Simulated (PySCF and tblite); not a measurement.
Results of a calculation; reference values are marked as such.
## Conformer ensemble of C₇H₈, numbered as in [CH:1]#[C:2][C@@H:3]1[CH:4]=[CH:5][CH2:6][CH2:7]1

Geometries GFN2-xTB; weights from PBE0-D3(BJ)/def2-SVP (IEF-PCM, tetrahydrofuran) energies and GFN2-xTB thermal corrections, with symmetry numbers and mirror pairs. Conformers within 2.5 kcal/mol (GFN2-xTB free energy) were kept, 3 at most. GIAO shieldings: mPW1PW91/pcSseg-1 (IEF-PCM, tetrahydrofuran). TDDFT excitations: CAM-B3LYP/def2-SVPD (IEF-PCM, tetrahydrofuran). Shifts are against TMS (¹H), TMS (¹³C) at the same level; of two unlike H on one atom, a is the less shielded. Codes: tblite and PySCF.

The 5-ring runs over atoms 3–4–5–6–7.

| conformer | shape | symmetry | E(GFN2) kcal/mol | E(DFT) kcal/mol | G(298.15 K) kcal/mol | weight % | dipole D |
| --- | --- | --- | --- | --- | --- | --- | --- |
| 1 | 5-ring envelope (ring torsions 0, 12, -18, 18, -12°) | C1 | 0.00 | 0.00 | 0.00 | 62.0 | 1.21 |
| 2 | 5-ring envelope (ring torsions -1, -11, 17, -18, 12°) | C1 | 0.01 | 0.24 | 0.29 | 38.0 | 1.04 |

Weights (%) against temperature:

| T (K) | 1 | 2 | S(mix) cal/mol/K |
| --- | --- | --- | --- |
| 180 | 69.2 | 30.8 | 1.23 |
| 220 | 65.9 | 34.1 | 1.27 |
| 273.15 | 63.0 | 37.0 | 1.31 |
| 298.15 | 62.0 | 38.0 | 1.32 |
| 400 | 59.2 | 40.8 | 1.34 |

Averaged shifts at 298.15 K. ¹H: 6.14 (H5, 1H), 5.88 (H4, 1H), 3.72 (H3, 1H), 2.70 (H6a, 1H), 2.59 (H6b, 1H), 2.43 (H7a, 1H), 2.01 (H7b, 1H), 1.89 (H1, 1H) ppm. ¹³C: 142.4 (C5), 139.2 (C4), 94.2 (C2), 75.6 (C1), 39.0 (C3), 37.6 (C6), 35.5 (C7) ppm.

Coordinates of conformer 1 (Å):

```xyz
15

C     2.968   -0.280    0.727
C     1.921   -0.055    0.193
C     0.640    0.214   -0.429
C    -0.132    1.300    0.281
C    -1.393    0.959    0.478
C    -1.704   -0.407   -0.058
C    -0.318   -0.998   -0.366
H     3.890   -0.478    1.186
H     0.822    0.519   -1.468
H     0.338    2.228    0.554
H    -2.151    1.567    0.940
H    -2.313   -0.322   -0.962
H    -2.261   -1.012    0.658
H    -0.006   -1.655    0.447
H    -0.306   -1.573   -1.290
```

Coordinates of conformer 2 (Å):

```xyz
15

C     2.770    0.546    0.535
C     1.757    0.386   -0.082
C     0.507    0.201   -0.799
C    -0.474    1.271   -0.389
C    -1.441    0.788    0.370
C    -1.305   -0.688    0.597
C    -0.210   -1.109   -0.396
H     3.665    0.681    1.064
H     0.721    0.232   -1.873
H    -0.328    2.298   -0.674
H    -2.244    1.353    0.812
H    -2.243   -1.218    0.427
H    -1.002   -0.875    1.632
H     0.485   -1.829    0.035
H    -0.663   -1.559   -1.280
```

Shifts are unscaled: against experiment ¹³C can be off by 15 ppm or more and ¹H by 0.8 ppm.

Search and properties took 110 s on 1 thread of Arm Neoverse V1, on a host shared with other jobs (rough), launched as `OMP_NUM_THREADS=1 python ens_run.py task.json out`.
